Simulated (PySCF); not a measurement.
Here is a job for PySCF.
```python
from pyscf import gto, scf, dft

mol = gto.Mole()
mol.atom = '''
    C     0.020962   -0.291180   -1.196607
    C     0.004407    0.004021    0.017111
    H     0.107673   -0.539854   -2.209945
    O    -0.032486    0.282851    1.160865
'''
mol.basis = '6-311g**'
mol.charge = 0
mol.spin = 1
mol.verbose = 4
mol.build()

mf = dft.UKS(mol)
mf.xc = 'pbe0'
mf = mf.density_fit(auxbasis='def2-universal-jkfit')
mf.kernel()
```

Problem. What does this run give for the <S^2>, nuclear repulsion energy, HOMO energy, total energy, number of basis functions, Mulliken (on the basis functions themselves) charges in atom order?

Solution. 
* **<S^2>**: 0.762
* **nuclear repulsion energy**: 52.9167 Eh
* **HOMO energy**: -7.22 eV
* **total energy**: -151.7895 Eh
* **number of basis functions**: 60
* **Mulliken (on the basis functions themselves) charges in atom order**: C1 -0.13, C2 0.21, H3 0.15, O4 -0.23

These values belong to the state on which the SCF converged, which isn't shown to be the lowest.
